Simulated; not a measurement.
Initial-state core-level shifts of the seaborgium ion Sg+ when its valence configuration changes from [Rn] 5f14 6d3 7s2. Method: Dirac Kohn-Sham, LDA (Slater exchange, Perdew-Wang correlation), spin-unpolarised, spherical densities, finite nucleus; open shells fill j = l - 1/2 first; Fermi nuclear charge, rms radius 5.97 fm (estimated from 0.836 A^(1/3) + 0.57 fm); computed with a radial shooting solver on a logarithmic mesh with Libxc functionals. Shifts are changes of the shell-averaged eigenvalues in eV (positive: less bound); the change of the density at the nucleus, which sets a Mossbauer isomer shift, is in e/bohr^3, on a base of 2.043e+07.

valence,2s,3s,3p,5p,density at nucleus
5f14 6d4 7s1,+1.862,+1.834,+1.834,+1.834,-888
5f14 6d1 7s2 7p2,-6.459,-6.384,-6.383,-6.359,+611
5f13 6d5 7s1,-5.418,-6.036,-6.036,-5.374,-390
5f14 6d3 7s1 7p1,-1.130,-1.133,-1.133,-1.134,-691
5f14 6d3 7s1.5 7p0.5,-0.570,-0.572,-0.571,-0.572,-341
5f12 6d3 7s2 7p2,-20.914,-22.126,-22.121,-20.579,+1741
5f14 6d5,+3.080,+3.052,+3.052,+3.060,-1672
5f14 6d3 7s0.5 7p1.5,-1.679,-1.683,-1.683,-1.685,-1051
5f14 6d1 7s1.5 7p2.5,-7.545,-7.466,-7.464,-7.437,+180

Cost: 10 timed runs behind this took 0.27 to 0.29 s of wall time each (median 0.28 s), on one thread (processor not recorded).
